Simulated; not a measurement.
Results at the PBE0-D4/def2-TZVP geometry: HOMO–LUMO gap (B3LYP/def2-TZVPP) 8.60 eV; HOMO–LUMO gap (ωB97M-V/def2-TZVPP) 12.98 eV; HOMO energy (B3LYP/def2-TZVPP) -8.50 eV.

Each molecule was computed in one conformer, which needn't be the lowest.

(1) Which molecule gave them?
A. `C[SiH2][SiH2]O`
B. `Cl[SiH2]/C=C\[Si](Cl)(Cl)Cl`
C. `C[Si@@H](O)O[Si@H](O)Cl`
D. `O[SiH2]CC[SiH3]`

## Answers

(1) C. The others give `C[SiH2][SiH2]O`: 6.83, 10.97, -7.37; `O[SiH2]CC[SiH3]`: 7.88, 12.17, -7.88; `Cl[SiH2]/C=C\[Si](Cl)(Cl)Cl`: 6.24, 10.88, -8.44.

B3LYP here is the variant with VWN-RPA as its local correlation; programs differ in this.

Wall-clock times of runs on species here: PBE0-D4/def2-TZVP vibrational analysis (2 runs), 2.1 to 2.2 min each. They ran on 2 to 4 threads of AMD EPYC 7R13 or Arm Neoverse V1, plus one NVIDIA H100 GPU for one of the runs. Shared hosts and GPUs; development build.
